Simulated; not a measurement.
Rn II, configuration [Hg] 6p4 7s1 (not the ground configuration).

Method: Dirac Kohn-Sham, LDA (Slater exchange, Perdew-Wang correlation), spin-unpolarised, spherical densities, finite nucleus; open shells fill j = l - 1/2 first; Fermi nuclear charge, rms radius 5.6915 fm; computed with a radial shooting solver on a logarithmic mesh with Libxc functionals.

Energy parts (eV):
total: -642160.01
kinetic: 760458.23
electron-nucleus: -1635053.19
Hartree: 243629.21
exchange-correlation: -11194.27

Orbitals (lengths in bohr, moments of r in powers of bohr; <r^-3> diverges for s and p1/2; r(90%) holds 90 % of the orbital's charge):
| orbital | occ. | eigenvalue (eV) | <r^-3> | r(90%) |
|---|---|---|---|---|
| 1s1/2 | 2 | -98293.67 | - | 0.0277 |
| 2s1/2 | 2 | -17895.55 | - | 0.0985 |
| 2p1/2 | 2 | -17233.55 | - | 0.0858 |
| 2p3/2 | 4 | -14485.99 | 27690 | 0.0982 |
| 3s1/2 | 2 | -4397.747 | - | 0.240 |
| 3p1/2 | 2 | -4094.268 | - | 0.231 |
| 3p3/2 | 4 | -3472.979 | 6667 | 0.255 |
| 3d3/2 | 4 | -2974.545 | 1178 | 0.229 |
| 3d5/2 | 6 | -2844.343 | 940.2 | 0.236 |
| 4s1/2 | 2 | -1057.259 | - | 0.512 |
| 4p1/2 | 2 | -923.0814 | - | 0.517 |
| 4p3/2 | 4 | -766.6517 | 1689 | 0.567 |
| 4d3/2 | 4 | -548.0203 | 274.8 | 0.584 |
| 4d5/2 | 6 | -518.8656 | 213.8 | 0.599 |
| 4f5/2 | 6 | -233.1430 | 49.69 | 0.635 |
| 4f7/2 | 8 | -226.0963 | 46.86 | 0.644 |
| 5s1/2 | 2 | -213.8362 | - | 1.09 |
| 5p1/2 | 2 | -164.9748 | - | 1.16 |
| 5p3/2 | 4 | -132.0005 | 352.5 | 1.28 |
| 5d3/2 | 4 | -61.7761 | 42.97 | 1.56 |
| 5d5/2 | 6 | -57.3136 | 32.79 | 1.61 |
| 6s1/2 | 2 | -34.1058 | - | 2.60 |
| 6p1/2 | 2 | -22.0493 | - | 3.06 |
| 6p3/2 | 2 | -17.7586 | 44.43 | 3.45 |
| 7s1/2 | 1 | -7.3456 | - | 6.54 |

The highest occupied level is 7s1/2 at -7.346 eV. Summed over all electrons, <r^2> = 79.51 bohr^2, which gives a Langevin (diamagnetic) susceptibility term of -63 x 10^-6 cm^3/mol.

The run behind this took 0.24 s of wall time on one thread (processor not recorded).
